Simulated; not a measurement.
Relaxation of CH₇AlSn (10 atoms, charge 0, multiplicity 1), to a largest force component of 0.02 eV/Å in at most 50 steps.

Method: RKS B3LYP-D4/def2-SVP.

```xyz
10
Properties=species:S:1:pos:R:3
C -1.325 1.172 -0.798
Al 0.231 0.047 -0.926
Sn 1.095 -1.168 1.226
H -1.030 2.259 -1.120
H -1.745 1.219 0.217
H -2.164 0.840 -1.484
H 1.009 -0.144 -2.319
H 0.043 -0.762 -2.223
H 0.107 -0.740 2.640
H 2.771 -0.653 1.589
```

Problem. Where does it end, and by what steps?

Solution. It did not converge within its limit. The force dipped under the threshold on the way, but the program's further checks kept it going. After 49 steps the energy has fallen by 2.589 eV; H10 moved furthest, 1.74 Å. Parted: Al2–H7, Al2–H8. Joined: Al2–H9, Al2–H10, H7–H8.

```json
{"step": "0", "energy less start (eV)": "0.0000", "largest force component (eV/Å)": "2.466", "accepted": "yes"}
{"step": "2", "energy less start (eV)": "-0.7728", "largest force component (eV/Å)": "0.835", "accepted": "yes"}
{"step": "4", "energy less start (eV)": "-1.2554", "largest force component (eV/Å)": "0.927", "accepted": "yes"}
{"step": "6", "energy less start (eV)": "-1.6852", "largest force component (eV/Å)": "0.684", "accepted": "yes"}
{"step": "8", "energy less start (eV)": "-1.8671", "largest force component (eV/Å)": "0.532", "accepted": "yes"}
{"step": "10", "energy less start (eV)": "-1.9617", "largest force component (eV/Å)": "0.154", "accepted": "yes"}
{"step": "12", "energy less start (eV)": "-1.9884", "largest force component (eV/Å)": "0.360", "accepted": "yes"}
{"step": "14", "energy less start (eV)": "-2.0040", "largest force component (eV/Å)": "0.305", "accepted": "yes"}
{"step": "16", "energy less start (eV)": "-2.0524", "largest force component (eV/Å)": "0.220", "accepted": "yes"}
{"step": "18", "energy less start (eV)": "-2.1497", "largest force component (eV/Å)": "0.246", "accepted": "yes"}
{"step": "20", "energy less start (eV)": "-2.3501", "largest force component (eV/Å)": "0.289", "accepted": "yes"}
{"step": "22", "energy less start (eV)": "-2.5202", "largest force component (eV/Å)": "0.309", "accepted": "yes"}
{"step": "24", "energy less start (eV)": "-2.5775", "largest force component (eV/Å)": "0.116", "accepted": "yes"}
{"step": "26", "energy less start (eV)": "-2.5820", "largest force component (eV/Å)": "0.079", "accepted": "yes"}
{"step": "28", "energy less start (eV)": "-2.5838", "largest force component (eV/Å)": "0.066", "accepted": "yes"}
{"step": "30", "energy less start (eV)": "-2.5837", "largest force component (eV/Å)": "0.147", "accepted": "no"}
{"step": "32", "energy less start (eV)": "-2.5855", "largest force component (eV/Å)": "0.160", "accepted": "yes"}
{"step": "34", "energy less start (eV)": "-2.5867", "largest force component (eV/Å)": "0.043", "accepted": "yes"}
{"step": "36", "energy less start (eV)": "-2.5858", "largest force component (eV/Å)": "0.314", "accepted": "no"}
{"step": "38", "energy less start (eV)": "-2.5866", "largest force component (eV/Å)": "0.276", "accepted": "no"}
{"step": "40", "energy less start (eV)": "-2.5876", "largest force component (eV/Å)": "0.143", "accepted": "no"}
{"step": "42", "energy less start (eV)": "-2.5885", "largest force component (eV/Å)": "0.058", "accepted": "yes"}
{"step": "44", "energy less start (eV)": "-2.5887", "largest force component (eV/Å)": "0.074", "accepted": "yes"}
{"step": "46", "energy less start (eV)": "-2.5891", "largest force component (eV/Å)": "0.032", "accepted": "yes"}
{"step": "48", "energy less start (eV)": "-2.5893", "largest force component (eV/Å)": "0.035", "accepted": "yes"}
{"step": "49", "energy less start (eV)": "-2.5894", "largest force component (eV/Å)": "0.036", "accepted": "yes"}
```

```xyz
10
Properties=species:S:1:pos:R:3
C -1.215 1.254 -0.484
Al -0.207 -0.200 0.368
Sn 1.394 -1.543 1.756
H -0.747 2.232 -0.274
H -2.253 1.284 -0.110
H -1.255 1.121 -1.579
H 0.745 -0.698 -3.000
H 0.780 -1.246 -2.473
H 0.139 -0.059 2.157
H 1.610 -0.074 0.436
```

Time of the run: 98 s on 2 threads of Arm Neoverse V2 (shared host), peak memory 0.2 GiB.
